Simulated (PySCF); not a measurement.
A series of substituents X on one scaffold: SiH2(OH)-X. All species are isolated molecules in the gas phase. One relaxed conformer stands for each flexible species; it need not be the lowest. Strings in code marks are SMILES.

The four lowest singlet excitations (Tamm–Dancoff). Computed with PBE0-D4/def2-TZVP (PySCF). Excitations are Tamm–Dancoff values on a coarser integration grid. The basis has no diffuse functions, so Rydberg states are missing or too high.

```csv
state,energy (eV),wavelength (nm),oscillator strength
S1,7.17,173,0.009
S2,7.59,163,0.014
S3,8.01,155,0.069
S4,8.15,152,0.008
```

Task: Identify which member gives these states.
A. `O[SiH2]C=S` (H–O–Si–C torsion 0°, O–Si–C–S torsion 0°)
B. `O[SiH2]B(O)O`
C. `O[SiH2]CF` (H–O–Si–C torsion 60°, O–Si–C–F torsion -60°)
D. `O[SiH2]C1CC1` (H–O–Si–C torsion 56°, O–Si–C–C torsion -156°)

Result: D, `O[SiH2]C1CC1` (H–O–Si–C torsion 56°, O–Si–C–C torsion -156°)
